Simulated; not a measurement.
Consider the substitution at a C–Si bond: `OC(F)[SiH3]` + `O[SiH2]F` → `OC(F)O[SiH2]F` + SiH₄.

Computed with an electronic-structure code on PBE0-D4/def2-TZVP structures; ΔE is electronic, products minus reactants. CBS: MP2 limit from def2 TZ/QZ plus the TZ coupled-cluster correction, frozen cores. This one scheme is used for every species. Functionals use def2-TZVPP. B3LYP here is the variant with VWN-RPA as its local correlation; programs differ in this. Each species was taken in one conformer, which may not be the lowest.

| level | ΔE (kJ/mol) | difference from CCSD(T)/CBS |
| --- | --- | --- |
| PBE-D4 | -3.1 | -0.5 |
| B3LYP-D4 | -7.0 | -4.4 |
| ωB97M-V | -8.1 | -5.5 |
| PBE | -2.0 | 0.6 |
| B3LYP | -5.4 | -2.8 |
| MP2/def2-TZVPP | -6.5 | -3.9 |
| SCS-MP2/def2-TZVPP | -8.5 | -5.9 |
| HF/def2-QZVPP | -23.1 | -20.5 |
| SCS-MP2/def2-QZVPP | -3.7 | -1.1 |
| CCSD/CBS(def2) | -3.0 | -0.4 |
| CCSD(T)/CBS | -2.6 | 0 |

Largest T1 diagnostic among the species: 0.012.

From PBE to PBE0 (25 % exact exchange), in def2-TZVPP and without D4, ΔE moves by −4.8 kJ/mol. In def2-TZVPP, CCSD(T) changes the Hartree–Fock value by +13.3 kJ/mol (the triples alone add +0.4 kJ/mol) and MP2 changes it by +17.3 kJ/mol.

CCSD(T)/CBS has its own doubt, a few kJ/mol and more with outer-core shells, so smaller differences from it don't rank the levels.

Wall times of runs on species here (5 to 10 atoms): PBE-D4/def2-TZVPP single point (4 runs), 0.6 to 3 s each; CCSD(T)/def2-TZVPP single point (4 runs), 1 s to 2.6 min each. They ran on 2 to 4 threads of Arm Neoverse V1 or Intel Xeon Platinum 8488C (where recorded). Some hosts were shared, so the times are rough. The program was a development build.
